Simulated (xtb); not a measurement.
H$_{6}$Al$_{2}$O$_{2}$, charge +2, singlet, geometry from GFN2-xTB of the parent state (such geometries of metal compounds can be far from the true shape) (a state made from the parent by changing its charge); GFN0-xTB (xtb).

The xtb input:
```
$ xtb mol.xyz --gfn 0 --chrg 2 --uhf 0 --json

# file mol.xyz
10

Al     1.36847946     0.15965929     0.00308650
Al    -1.36847946    -0.15965929    -0.00308650
O     -0.14081808     1.20708910    -0.00529499
H     -0.25165723     2.15719961    -0.00946273
H      2.06409913     0.24681461     1.37200260
H      2.07156492     0.23568967    -1.36267493
O      0.14081808    -1.20708910     0.00529499
H      0.25165723    -2.15719961     0.00946273
H     -2.07156492    -0.23568967     1.36267493
H     -2.06409913    -0.24681461    -1.37200260
```

Predict the main parts of the log of this xtb run.


```
   ID    Z sym.   atoms
    1   13 Al     1, 2
    2    8 O      3, 7
    3    1 H      4-6, 8-10

           -------------------------------------------------
          |                Calculation Setup                |
           -------------------------------------------------

           -------------------------------------------------
          |                 G F N 0 - x T B                 |
           -------------------------------------------------

          ...................................................
          :                      SETUP                      :
          :.................................................:
          :  # basis functions                  40          :
          :  # atomic orbitals                  38          :
          :  # shells                           22          :
          :  # electrons                        22          :
          :  electronic temp.          300.0000000     K    :
          :  accuracy                    1.0000000          :
          :  -> integral cutoff          0.2500000E+02      :
          :  -> integral neglect         0.1000000E-07      :
          ...................................................

         :::::::::::::::::::::::::::::::::::::::::::::::::::::
         ::                     SUMMARY                     ::
         :::::::::::::::::::::::::::::::::::::::::::::::::::::
         :: total energy              -8.841902990580 Eh    ::
         :: gradient norm              0.036123164395 Eh/a0 ::
         :: HOMO-LUMO gap              0.048277259052 eV    ::
         ::.................................................::
         :: H0 energy                -11.797071545482 Eh    ::
         :: repulsion energy           0.075553878777 Eh    ::
         :: electrostat energy         2.881123198768 Eh    ::
         :: -> Gsolv                   0.000000000000 Eh    ::
         ::    -> Gsasa                0.000000000000 Eh    ::
         ::    -> Gshift               0.000000000000 Eh    ::
         :: dispersion energy         -0.001508522644 Eh    ::
         :: short-range corr.          0.000000000000 Eh    ::
         :: add. restraining           0.000000000000 Eh    ::
         :: total charge               2.000000000000 e     ::
         :::::::::::::::::::::::::::::::::::::::::::::::::::::

           -------------------------------------------------
          |                Property Printout                |
           -------------------------------------------------

    * Orbital Energies and Occupations

         #    Occupation            Energy/Eh            Energy/eV
      -------------------------------------------------------------
         1        2.0000           -0.7011870             -19.0803
         2        2.0000           -0.7001656             -19.0525
         3        2.0000           -0.5576927             -15.1756
         4        2.0000           -0.5384748             -14.6526
         5        2.0000           -0.5348898             -14.5551
         6        2.0000           -0.5151374             -14.0176
         7        2.0000           -0.5106358             -13.8951
         8        2.0000           -0.5024209             -13.6716
         9        2.0000           -0.4516916             -12.2912
        10        2.0000           -0.4510472             -12.2736
        11        1.4357           -0.4345630             -11.8251 (HOMO)
        12        0.5643           -0.4327888             -11.7768 (LUMO)
        13                         -0.2268154              -6.1720
        14                         -0.2151432              -5.8543
        15                         -0.1883661              -5.1257
        16                         -0.1759024              -4.7865
        17                         -0.1733255              -4.7164
        18                         -0.1549766              -4.2171
        19                         -0.1146038              -3.1185
        20                         -0.1141458              -3.1061
        21                         -0.1108652              -3.0168
        22                         -0.0987882              -2.6882
       ...                                ...                  ...
        38                          4.0356747             109.8163
      -------------------------------------------------------------
                  HL-Gap            0.0017742 Eh            0.0483 eV
             Fermi-level            0.0000000 Eh            0.0000 eV

     #   Z          covCN         q      C6AA      α(0)
     1  13 Al       4.025     0.341   138.263    22.897
     2  13 Al       4.025     0.341   138.263    22.897
     3   8 O        2.261    -0.317    19.090     5.914
     4   1 H        0.806     0.438     0.421     1.019
     5   1 H        0.883     0.269     0.812     1.410
     6   1 H        0.883     0.269     0.812     1.410
     7   8 O        2.261    -0.317    19.090     5.914
     8   1 H        0.806     0.438     0.421     1.019
     9   1 H        0.883     0.269     0.812     1.410
    10   1 H        0.883     0.269     0.812     1.410

 Mol. C6AA /au·bohr⁶  :       1343.358507
 Mol. C8AA /au·bohr⁸  :      80555.415555
 Mol. α(0) /au        :         65.301090

Wiberg/Mayer (AO) data.
largest (>0.10) Wiberg bond orders for each atom

 ---------------------------------------------------------------------------
     #   Z sym  total        # sym  WBO       # sym  WBO       # sym  WBO
 ---------------------------------------------------------------------------
     1  13 Al   2.853 --     5 H    0.865     6 H    0.865     7 O    0.535
                             3 O    0.535
     2  13 Al   2.853 --    10 H    0.865     9 H    0.865     3 O    0.535
                             7 O    0.535
     3   8 O    2.266 --     4 H    0.977     2 Al   0.535     1 Al   0.535
                             7 O    0.186
     4   1 H    0.974 --     3 O    0.977
     5   1 H    0.880 --     1 Al   0.865
     6   1 H    0.880 --     1 Al   0.865
     7   8 O    2.266 --     8 H    0.977     1 Al   0.535     2 Al   0.535
                             3 O    0.186
     8   1 H    0.974 --     7 O    0.977
     9   1 H    0.880 --     2 Al   0.865
    10   1 H    0.880 --     2 Al   0.865
 ---------------------------------------------------------------------------

Topologies differ in total number of bonds
Writing topology from bond orders to xtbtopo.mol

 dipole moment from electron density (au)
     X       Y       Z
  -0.0000   0.0000  -0.0000  total (Debye):    0.000

           -------------------------------------------------
          | TOTAL ENERGY               -8.841902990580 Eh   |
          | GRADIENT NORM               0.036123164395 Eh/α |
          | HOMO-LUMO GAP               0.048277259052 eV   |
           -------------------------------------------------

normal termination of xtb
```
